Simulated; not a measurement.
Reactions of AlClH5NOSi (`N[SiH](Cl)[AlH][OH]`).

Program: an electronic-structure code. Geometries: PBE0-D4/def2-TZVP. ΔE: electronic, gas phase. CCSD(T)/CBS adds triple-zeta CCSD(T) − MP2 to the extrapolated MP2 energy (def2 sets, frozen cores). This one scheme is used for every species, atoms too. For atomizations the MP2-based limit and the directly extrapolated one differ by several kJ/mol either way, and by 10 to 25 for some Ge, Se and Sn compounds, so smaller differences from it don't rank the levels. Functionals use def2-TZVPP. B3LYP here is the variant with VWN-RPA as its local correlation; programs differ in this. No spin–orbit coupling; open shells (•) take unrestricted orbitals. Spin–orbit coupling would lower the free atoms: a little for Al, Cl, O, Si. Elements past krypton have def2 core potentials. Bonds to Ge, In are less sure, by a few kJ/mol each and by 10 to 20 or more in all where they break to atoms, as the def2 sets lack core-valence functions. Scalar relativity is left out up to krypton. Each species was taken in one conformer, which may not be the lowest.

```tsv
reaction	ωB97M-V (kJ/mol)	B3LYP-D4 (kJ/mol)
`N[SiH](Cl)[AlH][OH]` → Al• + Cl• + 5 H• + N• + O• + Si•	3317	3292
`N[SiH](Cl)[AlH][OH]` + NH₃ → `N[SiH](N)Cl` + `[OH][AlH2]`	-77	-67
`N[SiH](Cl)[AlH][OH]` + `N[SiH3]` → `N[SiH2][SiH](N)Cl` + `[OH][AlH2]`	1	2
`N[SiH](Cl)[AlH][OH]` → `N[Si]Cl` + `[OH][AlH2]`	110	117
`N[SiH](Cl)[AlH][OH]` → `N[SiH2][Al]([OH])[Cl]`	-53	-54
`N[SiH](Cl)[AlH][OH]` + `N=C(N)F` → `N=C(F)[SiH](N)Cl` + `[NH2][AlH][OH]`	-99	-91
`N[SiH](Cl)[AlH][OH]` + `N[SiH2][SiH3]` → `N[SiH2][SiH](N)Cl` + `[OH][AlH][SiH3]`	-6	-5
`N[SiH](Cl)[AlH][OH]` + `B[CH2][GeH2][F]` → `B[CH2][AlH][OH]` + `N[SiH](Cl)[GeH2][F]`	-43	-40
`N[SiH](Cl)[AlH][OH]` + `C=[CH][InH2]` → `C=[CH][AlH][OH]` + `N[SiH](Cl)[InH2]`	-52	-49
`N[SiH](Cl)[AlH][OH]` + CH₃SH → `CS[SiH](N)Cl` + `[OH][AlH2]`	-71	-63
```

Give the CCSD(T)/CBS values in the same order. (Estimate.)

Computed: 3320, -70, 4, 125, -56, -102, -6, -35, -46, -67 kJ/mol.

Largest T1 diagnostic: 0.018, for Al•.

Wall times of runs on species here (4 to 12 atoms): PBE0-D4/def2-TZVPP single point (21 runs), 0.35 to 12 s each; B97M-V/def2-TZVPP single point (18 runs), 0.9 to 24 s each; PBE0-D4/def2-TZVP relaxation (21 runs), 2.4 s to 2 min each; PBE0-D4/def2-TZVP vibrational analysis (17 runs), 7.5 s to 6.6 min each. They ran on 2 to 4 threads of various AMD EPYC, Arm Neoverse and Intel Xeon processors (where recorded). Some hosts were shared, and the program was a development build.
